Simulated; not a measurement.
All-electron atom: the plutonium ion Pu3+ in [Rn] 5f5.

Calculated with a radial shooting solver on a logarithmic mesh with Libxc functionals: Dirac Kohn-Sham, LDA (Slater exchange, Perdew-Wang correlation), spin-unpolarised, spherical densities, finite nucleus; open shells are shared between the two j in proportion to 2j + 1; Fermi nuclear charge, rms radius 5.8948 fm.

Energy parts (eV):
total: -806912.86
kinetic: 997932.91
electron-nucleus: -2089613.48
Hartree: 297896.26
exchange-correlation: -13128.56

Orbitals (lengths in bohr, moments of r in powers of bohr; r(max) is where P^2 peaks):
orbital     occ.  eigenvalue (eV)       <r^4>      <r>    r(max)   <1/r>
1s1/2          2        -121807.9   1.754e-07  0.01324  0.007824   127.2
2s1/2          2        -22960.76  0.00002352  0.05473   0.04703   32.32
2p1/2          2        -22191.19  0.00001332  0.04414   0.03332   32.33
2p3/2          4        -17934.83  0.00002607  0.05464   0.04252   23.36
3s1/2          2        -5855.619   0.0008357   0.1426    0.1329   11.74
3p1/2          2        -5498.068   0.0007038   0.1337    0.1227   11.66
3p3/2          4        -4511.991    0.001147   0.1526    0.1409   9.283
3d3/2          4        -3937.275   0.0007216   0.1314    0.1081   9.190
3d5/2          6        -3739.385   0.0008290   0.1369    0.1129   8.721
4s1/2          2        -1528.950     0.01679   0.3094    0.2953   5.038
4p1/2          2        -1365.534     0.01695   0.3071    0.2907   4.934
4p3/2          4        -1105.381     0.02639   0.3442    0.3260   4.113
4d3/2          4        -842.9467     0.02731   0.3399    0.3133   3.938
4d5/2          6        -795.3955     0.03083   0.3510    0.3233   3.772
4f5/2          6        -449.7713     0.03160   0.3380    0.2732   3.515
4f7/2          8        -437.1437     0.03349   0.3433    0.2776   3.453
5s1/2          2        -362.9814      0.2936   0.6397    0.6094   2.256
5p1/2          2        -298.0790      0.3483   0.6632    0.6251   2.146
5p3/2          4        -234.4065      0.5487   0.7430    0.6977   1.838
5d3/2          4        -138.7445      0.9072   0.8263    0.7498   1.617
5d5/2          6        -129.2527       1.039   0.8544    0.7734   1.554
5f5/2    2.14286         -29.0240       7.838    1.279    0.9733   1.037
5f7/2    2.85714         -27.8822       8.756    1.312    0.9924   1.010
6s1/2          2         -75.1991       6.860    1.402     1.289  0.9541
6p1/2          2         -55.9927       10.72    1.554     1.399  0.8504
6p3/2          4         -45.2801       18.28    1.777     1.594  0.7257
6d3/2          0         -23.4958       65.99    2.409     2.078  0.5239
6d5/2          0         -22.5712       75.36    2.494     2.157  0.5042
6f5/2          0          -8.9225        1152    4.932     4.317  0.2559
6f7/2          0          -8.8512        1201    4.986     4.376  0.2541
7s1/2          0         -22.6405       167.6    3.146     2.926  0.4063
7p1/2          0         -17.7584       291.6    3.600     3.337  0.3551
7p3/2          0         -15.6811       442.2    3.999     3.741  0.3187

The highest occupied level is 5f7/2 at -27.882 eV. The electron density at the nucleus is 7.213e+06 e/bohr^3. Summed over all electrons, <r^2> = 51.31 bohr^2, which gives a Langevin (diamagnetic) susceptibility term of -40.6 x 10^-6 cm^3/mol.

Cost: the calculation behind this took 0.29 s of wall time on one thread (processor not recorded).
